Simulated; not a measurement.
Exchange energies: the exact (Fock) value of the Kohn-Sham orbitals and density-functional approximations, as 100 (|E| - |E exact|)/|E exact|, negative where the magnitude is too small. Species: Mn [Ar] 3d5 4s2; Kr3+ [Ar] 3d10 4s2 4p3; Ge3+ [Ar] 3d10 4s1. All-electron calculation, non-relativistic Kohn-Sham, PBE, spin-polarised, spherical densities, point nucleus. Program: a radial shooting solver on a logarithmic mesh with Libxc functionals. Every spin shell is full or empty, so the densities are truly spherical. Functionals are evaluated on that one density, not self-consistently.

functional             Mn      Kr3+      Ge3+
exact (hartree)  -50.8762  -92.7511  -76.6094
LDA                 -6.41     -5.54     -5.71
revPBE              +0.02     -0.20     -0.06
RPBE                +0.13     -0.13     +0.02
PW86                +0.50     +0.06     +0.24
OPTX                +0.63     +0.92     +0.93
G96                 +0.41     +0.35     +0.46
APBE                +0.74     +0.45     +0.59
TASK                -2.73     -2.41     -2.43

Timing: 3 timed runs behind this needed 0.22 to 0.23 s of wall time each, on one thread (processor not recorded).
